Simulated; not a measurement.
Harmonic frequencies (cm⁻¹) at PBE0-D4/def2-TZVP from the program: 74, 151, 331, 388, 447, 483, 551, 608, 672, 799, 1070, 1170, 1204, 1243, 1346, 1419, 1483, 2368, 3104, 3803, 3807.

Each molecule was computed in one conformer, which needn't be the lowest.

**Question.** Which molecule is it?
A. `N#COC(O)O`
B. `B1C=CC1`
C. `CBC=S`
D. `C#C[SiH2][GaH2]`

**Answer.** A.

Wall-clock times of runs on species here: PBE0-D4/def2-TZVP vibrational analysis (4 runs), 86 s to 3.6 min each. They ran on 2 to 4 threads of Arm Neoverse V1 or Arm Neoverse V2 (where recorded). Some shared hosts; development build.
